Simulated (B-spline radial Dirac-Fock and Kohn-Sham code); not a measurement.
## Cm⁸³⁺: scattering cross sections and density moments

System: Cm⁸³⁺, configuration [Ne] 3s2 3p1.

The computed values come from a B-spline atomic structure program: Dirac-Fock orbitals of the configuration average with a finite nucleus.

| Quantity | Value |
| --- | --- |
| Sum of ⟨r⟩ | 0.8113 bohr |
| Sum of ⟨r²⟩ | 0.08275 bohr² |
| Sum of ⟨1/r⟩ | 536.76 per bohr |
| Langevin diamagnetic susceptibility | -0.0655 × 10⁻⁶ cm³/mol |
| Lamb shielding (α²/3)Σ⟨1/r⟩ | 9528 ppm |

Coherent scattering is the Thomson cross section weighted by f₀², without anomalous dispersion; incoherent scattering is Klein-Nishina weighted by S. The Lamb formula is the non-relativistic shielding expression. Electron correlation is left out. A dash stands where the photon energy is too low for the impulse approximation behind that column.

```
hν (keV)  coherent (b)  incoherent (b)  incoherent per electron (b)
       1         112.4               –                            –
  8.0478         110.3               –                            –
 17.4793         102.9               –                            –
      20         100.3               –                            –
      30         88.73               –                            –
      50         66.27               –                            –
     100         34.16           2.940                        0.226
    1000        0.8175           2.575                        0.198
```

Incoherent scattering overtakes coherent scattering between 100 and 1000 keV.
